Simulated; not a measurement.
The nickel ion Ni2+, configuration [Ne] 3s2 3p5.5 3d8 4d0.5 (fractional occupations, a model configuration). Method: Dirac Kohn-Sham, LDA (Slater exchange, Perdew-Wang correlation), spin-unpolarised, spherical densities, finite nucleus; open shells are shared between the two j in proportion to 2j + 1; Fermi nuclear charge, rms radius 3.7757 fm; computed with a radial shooting solver on a logarithmic mesh with Libxc functionals.

Unscreened Slater integrals over Kohn-Sham orbitals (cm^-1). Large and small components are both included. Empty in this configuration: 4s1/2.

integral,value
"F0(4d5/2,4d5/2)",46807
"F2(4d5/2,4d5/2)",24632
"F4(4d5/2,4d5/2)",16365
"F0(4d5/2,4d3/2)",46851
"F2(4d5/2,4d3/2)",24655
"G2(4d5/2,4d3/2)",24654
"G4(4d5/2,4d3/2)",16377
"F0(4d5/2,3d5/2)",62722
"F2(4d5/2,3d5/2)",9096.1
"F4(4d5/2,3d5/2)",3838.5
"G0(4d5/2,3d5/2)",4022.7
"G2(4d5/2,3d5/2)",3806.4
"G4(4d5/2,3d5/2)",2696.7
"F0(4d5/2,3d3/2)",62749
"F2(4d5/2,3d3/2)",9060.0
"G2(4d5/2,3d3/2)",3801.8
"G4(4d5/2,3d3/2)",2690.9
"F0(4d5/2,4s1/2)",56994
"G2(4d5/2,4s1/2)",14772
"F0(4d3/2,4d3/2)",46896
"F2(4d3/2,4d3/2)",24678
"F0(4d3/2,3d5/2)",62807
"F2(4d3/2,3d5/2)",9104.7
"G2(4d3/2,3d5/2)",3781.8
"G4(4d3/2,3d5/2)",2682.2
"F0(4d3/2,3d3/2)",62834
"F2(4d3/2,3d3/2)",9068.1
"G0(4d3/2,3d3/2)",4001.8
"G2(4d3/2,3d3/2)",3785.0
"F0(4d3/2,4s1/2)",57089
"G2(4d3/2,4s1/2)",14909
"F0(3d5/2,3d5/2)",219060
"F2(3d5/2,3d5/2)",100720
"F4(3d5/2,3d5/2)",62532
"F0(3d5/2,3d3/2)",219630
"F2(3d5/2,3d3/2)",100980
"G2(3d5/2,3d3/2)",100890
"G4(3d5/2,3d3/2)",62637
"F0(3d5/2,4s1/2)",109910
"G2(3d5/2,4s1/2)",13426
"F0(3d3/2,3d3/2)",220210
"F2(3d3/2,3d3/2)",101250
"F0(3d3/2,4s1/2)",109980
"G2(3d3/2,4s1/2)",13289
"F0(4s1/2,4s1/2)",87559

Time and hardware: the calculation behind this took 0.13 s (wall time) on one thread (processor not recorded).
